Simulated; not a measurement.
The polonium ion Po+, configuration [Hg] 6p1 7p2 (not the ground configuration). Method: scalar-relativistic Kohn-Sham, SOGGA, spin-polarised, spherical densities, finite nucleus; open shells are filled with parallel spins first (spin-orbit coupling, left out, can overturn this in heavy ions); Fermi nuclear charge, rms radius 5.5628 fm; computed with a radial shooting solver on a logarithmic mesh with Libxc functionals.

Local quantities along the radius. ELF = 1/(1 + alpha^2) is the electron localisation function; alpha = (tau - tau_W)/tau_unif compares the Pauli kinetic energy density with that of the uniform gas (summed over spins); r v_xc is r times the local exchange-correlation potential of spin up (hartree bohr); -r V(r) is the screened charge that the Kohn-Sham potential of spin up presents (atomic units). tau is taken from the large components.

r (bohr),ELF,alpha,r v_xc,-r V(r)
0.0009719,1.000,0.02201,-0.1290,83.49
0.001349,0.999,0.02474,-0.1551,83.27
0.001873,0.999,0.02916,-0.1898,82.97
0.0026,0.999,0.03659,-0.2336,82.56
0.00358,0.998,0.04937,-0.2847,82.00
0.00497,0.994,0.07449,-0.3436,81.24
0.0069,0.984,0.1285,-0.4044,80.21
0.009578,0.937,0.2596,-0.4589,78.86
0.0133,0.739,0.5943,-0.4986,77.08
0.01831,0.409,1.201,-0.5266,74.83
0.02542,0.363,1.325,-0.5922,71.93
0.03529,0.624,0.7763,-0.7392,68.32
0.04898,0.739,0.5949,-0.8653,63.87
0.068,0.497,1.006,-0.8985,58.52
0.09364,0.376,1.287,-0.9603,52.48
0.13,0.680,0.6859,-1.179,45.61
0.1805,0.557,0.8924,-1.197,38.19
0.2505,0.322,1.450,-1.179,30.54
0.345,0.697,0.6587,-1.453,23.34
0.4789,0.563,0.8814,-1.384,16.90
0.6648,0.333,1.416,-1.201,11.85
0.9229,0.657,0.7226,-1.290,8.088
1.281,0.530,0.9414,-1.166,5.429
1.764,0.392,1.245,-1.004,3.916
2.449,0.409,1.202,-0.8229,3.015
3.4,0.013,8.785,-0.3834,2.133
4.72,0.454,1.096,-0.7597,2.109
6.552,0.704,0.6489,-0.8608,1.940
9.023,0.261,1.685,-0.4971,1.504
12.53,0.006,13.29,-0.2440,1.244

On this mesh the ELF has minima near r = 0.022, 0.080, 0.25, 0.66, 1.8, 3.4 bohr, which separate the shells, and maxima near 0.049 (0.74), 0.15 (0.70), 0.41 (0.70), 0.92 (0.66), 2.1 (0.43), 5.5 (0.71).

Self-consistent cycle (total energy in hartree, residual of the potential): 1: -22168.15441, 1e+01; 2: -22176.58486, 6e+00; 3: -22177.97039, 9e-01; 4: -22177.79091, 3e-01; 5: -22177.79958, 2e-02; 6: -22177.80577, 8e-03; 7: -22177.80581, 2e-03; 8: -22177.80582, 9e-04; 9: -22177.80582, 2e-04; 10: -22177.80582, 2e-06; 11: -22177.80582, 4e-06; 12: -22177.80582, 1e-07; 13: -22177.80582, 5e-08; 14: -22177.80582, 4e-09.

The calculation behind this took 0.43 s (wall time) on one thread (processor not recorded).
